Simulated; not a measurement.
Results of a calculation; reference values are marked as such.
All-electron atom: the molybdenum ion Mo3+ in [Ar] 3d10 4s2 4p5.5 4d3 5p0.5 (fractional occupations, a model configuration). Code: a radial shooting solver on a logarithmic mesh with Libxc functionals. Model: Dirac Kohn-Sham, LDA (Slater exchange, Perdew-Zunger correlation), spin-unpolarised, spherical densities, finite nucleus; open shells fill j = l - 1/2 first; Fermi nuclear charge, rms radius 4.4091 fm.

Normalised radial functions P(r) = r R(r) (large component), r in bohr:

r	4s1/2	4d3/2	4d5/2
0.001377	0.0469	0.0000	0.0000
0.002104	0.0679	0.0000	0.0000
0.00324	0.0974	0.0000	0.0000
0.004951	0.1349	0.0001	0.0001
0.007626	0.1794	0.0003	0.0002
0.01165	0.2200	0.0009	0.0008
0.01795	0.2352	0.0028	0.0025
0.02743	0.1857	0.0085	0.0079
0.04225	0.0279	0.0249	0.0237
0.06456	-0.2178	0.0656	0.0633
0.09945	-0.3919	0.1538	0.1500
0.152	-0.2000	0.2917	0.2870
0.2341	0.3675	0.4130	0.4103
0.3577	0.5801	0.3377	0.3408
0.5465	-0.1527	-0.0572	-0.0475
0.8419	-1.0365	-0.6078	-0.5973
1.286	-0.9125	-0.8588	-0.8557
1.982	-0.2951	-0.6320	-0.6364
3.028	-0.0318	-0.2442	-0.2489
4.664	-0.0007	-0.0367	-0.0380
7.127	0.0000	-0.0014	-0.0015

4s1/2: eigenvalue -99.823 eV, 3 radial nodes at r = 0.0446, 0.180, 0.513 bohr, <r> = 1.09 bohr, 90 % of the charge inside 1.58 bohr. 4d3/2: eigenvalue -35.917 eV, 1 radial node at r = 0.522 bohr, <r> = 1.56 bohr, 90 % of the charge inside 2.41 bohr. 4d5/2 (empty): eigenvalue -35.609 eV, 1 radial node at r = 0.526 bohr, <r> = 1.58 bohr, 90 % of the charge inside 2.42 bohr.

Time and hardware: the calculation behind this took 0.11 s on one thread (processor not recorded).
